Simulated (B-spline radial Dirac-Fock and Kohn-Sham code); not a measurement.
## Magnetic form factor of the 3d shell of Fr⁶²⁺

System: francium as Fr⁶²⁺, configuration [Ar] 3d7.

Model: Dirac-Fock densities. Program: a radial B-spline solver. ⟨j_K⟩ is the integral of the 3d radial density with the spherical Bessel function j_K(4πsr), s = sin θ/λ.

| s (Å⁻¹) | ⟨j0⟩ | ⟨j2⟩ | ⟨j4⟩ |
| --- | --- | --- | --- |
| 0 | 1.0000 | 0.0000 | 0.0000 |
| 0.05 | 0.9996 | 0.0002 | 0.0000 |
| 0.06 | 0.9994 | 0.0002 | 0.0000 |
| 0.08 | 0.9989 | 0.0004 | 0.0000 |
| 0.1 | 0.9983 | 0.0007 | 0.0000 |
| 0.12 | 0.9976 | 0.0010 | 0.0000 |
| 0.15 | 0.9962 | 0.0015 | 0.0000 |
| 0.19 | 0.9939 | 0.0024 | 0.0000 |
| 0.23 | 0.9911 | 0.0036 | 0.0000 |
| 0.29 | 0.9859 | 0.0056 | 0.0000 |
| 0.36 | 0.9783 | 0.0086 | 0.0000 |
| 0.45 | 0.9664 | 0.0134 | 0.0001 |
| 0.56 | 0.9484 | 0.0204 | 0.0002 |
| 0.7 | 0.9206 | 0.0312 | 0.0004 |
| 0.87 | 0.8800 | 0.0467 | 0.0010 |
| 1.09 | 0.8182 | 0.0696 | 0.0023 |
| 1.35 | 0.7351 | 0.0991 | 0.0049 |

Radial moments of the shell: ⟨r²⟩ = 0.02292, ⟨r⁴⟩ = 0.0008840, ⟨r⁶⟩ = 5.155e-05 in powers of bohr.

Values without a named source are computed, but for edge energies of neutral atoms, which are taken from tables.
